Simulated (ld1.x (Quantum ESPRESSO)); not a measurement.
## Scattering properties, PAW potential for platinum

```
Element                 : Pt
Generator               : ld1.x (Quantum ESPRESSO) 7.5
Type                    : PAW
Functional              : LDA (PZ)
Relativity              : fully relativistic
Frozen core             : [Kr] 4d10 4f14
Valence charge          : 18
Reference configuration : 5s2 5p6 5d8 6s2 6p0
Partial waves           : 5s (bound): rcut 1.20, rcutus 1.30 bohr; 6s (bound): rcut 1.20, rcutus 1.30 bohr; 5p (bound): rcut 1.75, rcutus 2.25 bohr; 6p (bound, empty): rcut 1.75, rcutus 2.25 bohr; 5d (bound): rcut 1.00, rcutus 1.25 bohr; 5d channel at 0.35 Ry: rcut 1.00, rcutus 1.25 bohr
Local potential         : all-electron potential smoothed inside 1.40 bohr (lloc = -1)
Core correction         : a·sin(br)/r model core, default radius (ld1.x builds one for every PAW set, though the input has nlcc=.false.)
Augmentation charge     : PSQ, radius 1.00 bohr
```

Open shells are filled in proportion to 2j + 1 (rel_dist='average').

The phase is arctan(r·u′/u) with u = r·R(r), unwrapped; energies in Ry, scanned from -10 to 5 Ry. A pole is an energy at which the radial function vanishes at the test radius. The pseudo phase is shifted by a multiple of π to meet the all-electron one at the reference energy, and phase errors are pseudo minus all-electron; the curves can meet again beyond the range given. Levels narrower than the energy grid can be missing from the lists of poles.

Task: For each channel, where are the poles, and over which energies does the pseudopotential scatter like the atom?

Result:

| channel | radius (bohr) | reference energy (Ry) | poles, all-electron | poles, pseudo | unbroken range about the reference energy with phases within 0.05 rad | phase error 1 Ry above the reference energy (rad) |
| --- | --- | --- | --- | --- | --- | --- |
| s | 2.46 | -0.50 | -7.68, 2.15 | -7.68, 2.14 | the whole range | -0.000 |
| p1/2 | 2.46 | -0.13 | -5.09, 3.52 | -5.09, 3.16 | below 4.0 | -0.012 |
| p3/2 | 2.46 | -0.08 | -3.94, 4.33 | -3.94, 3.66 | below 3.8 | -0.021 |
| d3/2 | 2.46 | -0.67 | -0.21 | -0.21 | the whole range | +0.000 |
| d5/2 | 2.46 | -0.57 | -0.05 | -0.05 | the whole range | -0.000 |

The ghost test of this file was not conclusive.

Phases in the d3/2 channel:

```
E (Ry)  all-electron  pseudo
-10.00         1.441   1.441
 -9.52         1.438   1.438
 -9.04         1.435   1.435
 -8.56         1.431   1.431
 -8.08         1.426   1.426
 -7.60         1.422   1.422
 -7.12         1.417   1.417
 -6.64         1.411   1.411
 -6.16         1.404   1.404
 -5.68         1.397   1.397
 -5.20         1.389   1.389
 -4.72         1.379   1.379
 -4.24         1.367   1.367
 -3.76         1.352   1.352
 -3.28         1.333   1.333
 -2.80         1.308   1.308
 -2.32         1.269   1.269
 -1.84         1.201   1.201
 -1.36         1.025   1.025
 -0.88        -0.180  -0.179
 -0.40        -1.468  -1.468
  0.08        -1.664  -1.664
  0.56        -1.758  -1.758
  1.04        -1.839  -1.839
  1.52        -1.937  -1.937
  2.00        -2.090  -2.091
  2.48        -2.399  -2.400
  2.96        -3.095  -3.099
  3.44        -3.888  -3.892
  3.92        -4.262  -4.264
  4.40        -4.433  -4.435
  4.88        -4.528  -4.529
```

Cost: the calculation behind this needed 2.7 s of wall time on one thread (processor not recorded).
